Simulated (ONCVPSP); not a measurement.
## Ho (Z = 67) ONCV: all-electron and pseudo phase curves

ONCVPSP 4.0.1 input, shortened (lines: element, Z, core and valence counts, functional; n l f; lmax; l rc ep ncon nbas qcut; lloc lpopt rc5 dvloc0; l nproj debl; icmod fcfact rcfact), LDA (Perdew-Wang 92), scalar-relativistic:

```
  Ho 67.00    9    4  -001012      upf
    1    0    2.00
    2    0    2.00
    2    1    6.00
    3    0    2.00
    3    1    6.00
    3    2   10.00
    4    0    2.00
    4    1    6.00
    4    2   10.00
    4    3   11.00
    5    0    2.00
    5    1    6.00
    6    0    2.00
    3
    0    2.25    0.00    4    7    4.80
    1    2.20    0.00    4    8    6.80
    2    2.50    0.15    4    8    4.40
    3    1.35    0.00    4    9   14.50
    4    2    0.90    3.00
    0    2    3.40
    1    2    2.00
    2    2    0.70
    3    2    3.80
    3    5.50    1.10
```

In the d channel the program set the typed energies aside and used 0.050, 0.750 Ha.

The phase is arctan(r·R′/R) of the radial function R(r), unwrapped; energies in Ha, scanned from -3 to 5 Ha. A pole is an energy at which the radial function vanishes at the test radius. The pseudo phase is shifted by a multiple of π to meet the all-electron one at the reference energy, and phase errors are pseudo minus all-electron; the curves can meet again beyond the range given. Levels narrower than the energy grid can be missing from the lists of poles.

```csv
channel,radius (bohr),reference energy (Ha),"poles, all-electron","poles, pseudo",unbroken range about the reference energy with phases within 0.05 rad,phase error 1 Ha above the reference energy (rad)
s,2.29,-0.14,"-1.72, 3.09","-1.72, 1.75, 3.30",below 1.6,-0.009
p,2.24,-0.96,"-0.59, 4.47","-0.59, 4.34",the whole range,-0.000
d,2.54,0.05,"0.63, 4.41","0.63, 4.53",the whole range,+0.000
f,1.37,-0.12,0.37,0.37,the whole range,+0.000
```

Note: ghosts flagged at negative energy: d at -248.3 eV; GHOST(+) flagged for s at 48.2 eV. A true bound ghost makes a file unfit for plane-wave use.

Phases in the p channel:

```csv
E (Ha),all-electron,pseudo
-2.98,1.297,1.297
-2.76,1.276,1.275
-2.54,1.247,1.247
-2.32,1.210,1.209
-2.10,1.155,1.154
-1.88,1.066,1.066
-1.66,0.897,0.897
-1.44,0.472,0.472
-1.22,-0.538,-0.538
-1.00,-1.210,-1.210
-0.78,-1.458,-1.458
-0.56,-1.584,-1.584
-0.34,-1.667,-1.667
-0.12,-1.736,-1.736
0.10,-1.804,-1.804
0.32,-1.880,-1.880
0.54,-1.979,-1.979
0.76,-2.124,-2.124
0.98,-2.364,-2.364
1.20,-2.790,-2.790
1.42,-3.394,-3.395
1.64,-3.881,-3.881
1.86,-4.157,-4.158
2.08,-4.315,-4.316
2.30,-4.414,-4.415
2.52,-4.482,-4.483
2.74,-4.531,-4.533
2.96,-4.569,-4.571
3.18,-4.599,-4.602
3.40,-4.625,-4.628
3.62,-4.647,-4.651
3.84,-4.666,-4.671
4.06,-4.683,-4.690
4.28,-4.699,-4.708
4.50,-4.715,-4.726
4.72,-4.730,-4.744
4.94,-4.745,-4.764
```

Cost: the ONCVPSP run behind this took 6.7 s on one thread (processor not recorded).
